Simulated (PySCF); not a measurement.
Calculation: PBE-D3(BJ)/def2-TZVP // PBE0-D3(BJ)/def2-SVP (PySCF 2.14.0). Gas-phase values, no solvent. One relaxed conformer stands for a flexible species; it need not be the lowest. Delta-SCF ions had no search for a lower state. Excitations are Tamm–Dancoff values on a coarser integration grid. The basis has no diffuse functions, so Rydberg states are missing or too high.

Reference species (SMILES): `c1(-c2ccco2)sccc1` (O–C–C–S torsion 180°) (neutral, multiplicity 1).

* **hole reorganisation energy (four-point)**: 0.284 eV
* **adiabatic ionisation energy (no zero-point term)**: 7.21 eV
* **vertical ionisation energy (Delta-SCF)**: 7.36 eV
* **S1–T1 gap (TDA)**: 1.50 eV

Changed species: `c1csc([C]2[GeH2][CH]=CC=2)c1` (Ge–C–C–S torsion 180°) (E = [GeH2]; the reference has E = O).

### Question
What does the change do to the hole reorganisation energy (four-point), adiabatic ionisation energy (no zero-point term), vertical ionisation energy (Delta-SCF) and S1–T1 gap (TDA)?

### Answer
the hole reorganisation energy (four-point) rises by 0.059 eV, to 0.343 eV; the adiabatic ionisation energy (no zero-point term) drops by 0.09 eV, to 7.12 eV; the vertical ionisation energy (Delta-SCF) drops by 0.05 eV, to 7.31 eV; the S1–T1 gap (TDA) hardly moves.
